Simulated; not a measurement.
Reactions of `CC=[CH][GaH2]`.

Program: an electronic-structure code. Geometries: PBE0-D4/def2-TZVP. ΔE: electronic, gas phase. CCSD(T)/CBS adds triple-zeta CCSD(T) − MP2 to the extrapolated MP2 energy (def2 sets, frozen cores). This one scheme is used for every species, atoms too. For atomizations the MP2-based limit and the directly extrapolated one differ by several kJ/mol either way, and by 10 to 25 for some Ge, Se and Sn compounds, so smaller differences from it don't rank the levels. Double bonds are as drawn, so ΔE can hold a change between cis and trans. No spin–orbit coupling; open shells (•) take unrestricted orbitals. Spin–orbit coupling would lower the free atoms: a little for C; clearly for Ga. def2 core potentials past Kr. Bonds to As, Ga, Mo are less sure, by a few kJ/mol each and by 10 to 20 or more in all where they break to atoms, as the def2 sets lack core-valence functions. Scalar relativity is left out up to krypton. One conformer a species, not always the lowest.

Task: Order these by ΔE at CCSD(T)/CBS, lowest first. (An estimate is asked.)
A. `C/C=[CH]\[GaH2]` → `C=[CH][GaH2]` + `[CH2]` (triplet)
B. `C/C=[CH]\[GaH2]` + H₂ → `C=[CH][GaH2]` + CH₄
C. `C/C=[CH]\[GaH2]` + `B[AsH]N` → `B[As](N)[GaH2]` + `C=CC`
D. `C/C=[CH]\[GaH2]` → 3 C• + Ga• + 7 H•
E. `C/C=[CH]\[GaH2]` + `[OH][Mo](=[S])(=[S])[Cl]` → `C[O][Mo](=[S])(=[S])[Cl]` + `C=[CH][GaH2]`
F. `C/C=[CH]\[GaH2]` + `OC#CO` → `OC#C[O][GaH2]` + `C=CC`

Result: C (-22.3 kcal/mol), F (-20.3 kcal/mol), B (-13.6 kcal/mol), E (+11.4 kcal/mol), A (+106.7 kcal/mol), D (+946.2 kcal/mol).

Largest T1 diagnostic: 0.024, for `[OH][Mo](=[S])(=[S])[Cl]`.

Wall-clock times of runs on species here (2 to 11 atoms): PBE0-D4/def2-TZVP relaxation (12 runs), 0.15 to 91 s each; PBE0-D4/def2-TZVP vibrational analysis (12 runs), 0.15 s to 2.7 min each. They ran on 2 to 4 threads of various AMD EPYC, Arm Neoverse and Intel Xeon processors (where recorded). Some hosts were shared, and the program was a development build.
